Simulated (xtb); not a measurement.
xtb input (GFN2-xTB):

```bash
xtb mol.xyz --gfn 2 --sp --chrg 0 --uhf 1
```
mol.xyz:
```
17

C      2.59185668     0.23353234     0.85959796
C      1.33963107     0.63465522     0.08654331
C      0.48590429    -0.57869770    -0.32598208
C     -0.72759448    -0.19424485    -1.10378557
C     -1.99365948    -0.00235347    -0.57158579
C     -2.36340410    -0.15470936     0.74722316
H      3.18025573     1.10773097     1.14406005
H      2.33302663    -0.30599380     1.77389033
H      3.23193730    -0.41933941     0.26121653
H      0.72411041     1.30647641     0.69034943
H      1.61934517     1.19658044    -0.80924864
H      0.20802208    -1.13535541     0.57261896
H      1.10695735    -1.25070743    -0.92752898
H     -0.59058924    -0.00064118    -2.16190201
H     -2.76902149     0.30331743    -1.26815913
H     -3.38235811     0.02065009     1.06134568
H     -1.65808991    -0.45181096     1.51129186
```

End of the output:

```
normal termination of xtb
                xx          xy          yy          xz          yz          zz
 q only:        0.036      -0.229      -0.283       0.263      -0.150       0.247
  q+dip:        0.504      -1.090      -2.225      -0.574      -0.808       1.722
   full:        0.150      -0.602      -1.007      -0.099      -0.425       0.857

           -------------------------------------------------
          | TOTAL ENERGY              -18.368376881935 Eh   |
          | GRADIENT NORM               0.014939318383 Eh/α |
          | HOMO-LUMO GAP               4.056395660330 eV   |
           -------------------------------------------------

------------------------------------------------------------------------
------------------------------------------------------------------------
 total:
 SCF:
```
